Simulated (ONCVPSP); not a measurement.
**osmium (Os): ONCV pseudisation with PBEsol, scalar-relativistic reference atom.**

osmium (Os), optimised norm-conserving Vanderbilt (ONCV), made with ONCVPSP 4.0.1 (PBEsol, scalar-relativistic). Core [Xe] 4f14, reference 5d6 6s1 (charge +1). Waves: 6s: rc 2.15 bohr, ncon 5, nbas 9, qcut 3.8 1/bohr, 2 projectors, debl 0.7 Ha; p scattering state at 0.09 Ha: rc 2.00 bohr, ncon 4, nbas 7, qcut 4.8 1/bohr, 3 projectors, debl 1.3 Ha; 5d: rc 2.50 bohr, ncon 4, nbas 9, qcut 6.5 1/bohr, 3 projectors, debl 3.8 Ha. Local part: polynomial inside 1.95 bohr (lpopt 5, dvloc0 0 Ha). Core correction: Teter function, fcfact 2, rcfact 1.3.

Is a potential produced?

No. ONCVPSP 4.0.1 stopped with "ERROR pspot: first pseudo wave function has node, program will stop": the optimised pseudo-wave of the first projector has a node, so the radial equation cannot be inverted for a potential. It happened in the s channel.

Time and hardware: the ONCVPSP run behind this lasted 0.47 s of wall time on one thread (processor not recorded).
